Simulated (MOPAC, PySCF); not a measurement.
H6N2Si2, SMILES `[H]/N=[SiH]/[SiH2]N`, neutral singlet in the gas phase. 

Z-matrix (Å, degrees):
```
Si
N 1 1.7378
H 2 1.0200 1 114.98
H 2 1.0203 3 107.73 1 -129.77
H 1 1.4963 2 108.81 3 53.55
H 1 1.4968 5 108.94 2 -119.05
Si 1 2.3571 5 108.79 6 -117.65
N 7 1.6259 1 113.68 5 -123.09
H 8 1.0247 7 118.69 1 -179.62
H 7 1.5158 8 126.02 9 -0.07
```
Charge 0, multiplicity 1.

All levels are single points at this geometry (PBE-D3(BJ)/def2-TZVP); Pople sets use spherical d functions. Orbital energies aren't observables, and empty levels follow the basis.

B3LYP/3-21G in PySCF gives dipole (D) = 0.88.

Estimate the dipole (D) from each of these levels: PBE-D3(BJ)/def2-TZVP in PySCF; B3LYP/6-31G* in PySCF; B3LYP/LANL2DZ in PySCF; M06-2X/6-31G* in PySCF; PBE/6-31G* in PySCF; SVWN5/6-31G* in PySCF; HF/STO-3G in PySCF; PM6 in MOPAC.


```json
[
 {"level": "PBE-D3(BJ)/def2-TZVP in PySCF", "dipole (D)": "0.79"},
 {"level": "B3LYP/6-31G* in PySCF", "dipole (D)": "0.87"},
 {"level": "B3LYP/LANL2DZ in PySCF", "dipole (D)": "1.77"},
 {"level": "M06-2X/6-31G* in PySCF", "dipole (D)": "1.11"},
 {"level": "PBE/6-31G* in PySCF", "dipole (D)": "0.57"},
 {"level": "SVWN5/6-31G* in PySCF", "dipole (D)": "0.63"},
 {"level": "HF/STO-3G in PySCF", "dipole (D)": "2.16"},
 {"level": "PM6 in MOPAC", "dipole (D)": "1.96"}
]
```
